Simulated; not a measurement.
Polarisability of neutral rutherfordium, [Rn] 5f14 6d2 7s2, at imaginary frequency. All-electron calculation, non-relativistic Kohn-Sham, exchange-only LDA, spin-unpolarised, spherical densities, point nucleus; relativity is left out, which matters for an element this heavy. Program: a radial shooting solver on a logarithmic mesh with Libxc functionals. Response by self-consistent Sternheimer equations with the Hartree and adiabatic exchange-only LDA kernel.

| w (hartree) | alpha1(iw) (bohr^3) |
|---|---|
| 0.00266 | 153.8 |
| 0.0143 | 151.9 |
| 0.0360 | 142.1 |
| 0.0697 | 118.3 |
| 0.118 | 84.91 |
| 0.186 | 54.71 |
| 0.280 | 33.81 |
| 0.413 | 20.89 |
| 0.605 | 13.07 |
| 0.892 | 8.182 |
| 1.35 | 4.975 |
| 2.12 | 2.814 |
| 3.59 | 1.404 |
| 6.94 | 0.5480 |
| 17.5 | 0.1251 |

Static values: alpha1 = 153.9 bohr^3 (22.80 angstrom^3; uncoupled 337.3). C6 = 2481, triple-dipole C9 = 269900 atomic units. One-pole (London) frequency 4 C6 / (3 alpha1^2) = 0.140 hartree, against 0.122 for minus the highest occupied eigenvalue. The dipole shielding factor is 1.000, as the force sum rule N/Z = 1.000 demands. Recommended static value: 112 bohr^3 (Schwerdtfeger and Nagle, 2023 table).

Beside tabulated values, note that spin-unpolarised runs miss the spin-polarisation part of the exchange energy of open shells.

Timing: the calculation behind this took 2.4 s on one thread (processor not recorded).
